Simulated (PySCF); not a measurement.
# A parent and its derivatives

Computed, not measured: TDDFT PBE0/def2-SVPD, vertical, gas phase, core orbitals frozen in the response, def2 core potentials past Kr in PySCF. Geometries: PBE0-D3(BJ)/def2-SVP; one conformer of each isolated species. Triplets are in the Tamm–Dancoff approximation. 'Strongest' means the level of largest summed f among the lowest 10 singlets; it needn't be the same kind of state in each. Atoms past krypton carry core potentials; spin–orbit coupling is left out.

Parent: InMe2(acac) (`CC1=CC(C)=[O]->[In]([CH3])([CH3])[O]1`), with lowest singlet excitation energy 4.48 eV, HOMO–LUMO gap 5.28 eV, mean static polarisability 130.5 au, S1–T1 gap 1.37 eV, oscillator strength of the strongest level 0.13, LUMO energy -1.31 eV. Its spectrum: 4.48 eV (f 0.002); 4.53 eV (f 0.130); 5.32 eV (f 0.060); 5.32 eV (f 0.070); 5.62 eV (f 0.025).

Shifts from the parent:

```
               change                                        SMILES  Δ S1 (eV)  Δ gap (eV)  Δ α (au)  Δ S1−T1 (eV)  Δ f (strongest)  Δ LUMO (eV)
chelate: acac to tfac  CC1=CC(=[O]->[In]([CH3])([CH3])[O]1)C(F)(F)F      -0.18       -0.20      +0.2         +0.03            +0.04        -0.73
chelate: acac to dmap         CC1C[N](C)(C)->[In]([CH3])([CH3])[O]1      +0.76       +0.86      +3.8         -1.10            -0.04        +1.21
```

(1) Predict the same shifts for this change: chelate: acac to nacnacMe (`CC1=CC(C)=[N](C)->[In]([CH3])([CH3])[N]1C`).

Answers

(1) Δ lowest singlet excitation energy -0.52 eV, Δ HOMO–LUMO gap -0.65 eV, Δ mean static polarisability +39.6 au, Δ S1–T1 gap -0.03 eV, Δ oscillator strength of the strongest level +0.11, Δ LUMO energy +0.60 eV. Spectrum: 313 nm (f 0.239); 274 nm (f 0.001); 243 nm (f 0.000); 236 nm (f 0.033); 235 nm (f 0.093). S1 falls most with chelate: acac to nacnacMe (-0.52 eV), and it rises most with chelate: acac to dmap (+0.76 eV). S1 is simply the lowest singlet of each species and needn't be the same kind of state throughout.

Timing: 4 timed runs behind this (TDDFT PBE0/def2-SVPD; inputs of 23 to 31 atoms) needed 74 s to 3.3 min of wall time each, on 1 to 2 threads of various AMD EPYC, Arm Neoverse and Intel Xeon processors. The hosts were shared, so the times are rough.
